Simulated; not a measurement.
Reactions of CH$_{5}$AlBrNSi, SMILES `C=[N][AlH][SiH2]Br`.

Calculated with an electronic-structure code (gas phase, PBE0-D4/def2-TZVP geometries, no zero-point term in ΔE). CBS: MP2 limit from def2 TZ/QZ plus the TZ coupled-cluster correction, frozen cores. This one scheme is used for every species. DFT in def2-TZVPP. For Br outer-core shells are correlated without core-valence functions, which leaves a few kJ/mol of doubt a bond. Scalar relativity is left out up to krypton. One conformer a species, not always the lowest.

| reaction | CCSD(T)/CBS(def2) (eV) |
| --- | --- |
| `C=[N][AlH][SiH2]Br` + `C#CO` → `C#CO[SiH2]Br` + `C=[N][AlH2]` | -0.86 |
| `C=[N][AlH][SiH2]Br` + SiH₄ → `C=[N][AlH][SiH3]` + `[SiH3]Br` | 0.03 |
| `C=[N][AlH][SiH2]Br` + `OCF` → `FCO[SiH2]Br` + `C=[N][AlH2]` | ? |
| `C=[N][AlH][SiH2]Br` + H₂S → `C=[N][AlH][SH]` + `[SiH3]Br` | -1.07 |

Fill in the missing values. (Estimate.)

Computed: `C=[N][AlH][SiH2]Br` + `OCF` → `FCO[SiH2]Br` + `C=[N][AlH2]`: -0.87 eV.

Largest T1 diagnostic: 0.015, for `C=[N][AlH][SiH3]`.

Wall-clock times of runs on species here: PBE0-D4/def2-TZVP vibrational analysis (10 runs), 2.9 s to 3.6 min each. They ran on 2 to 4 threads of various AMD EPYC, Arm Neoverse and Intel Xeon processors (where recorded). Some shared hosts; development build.
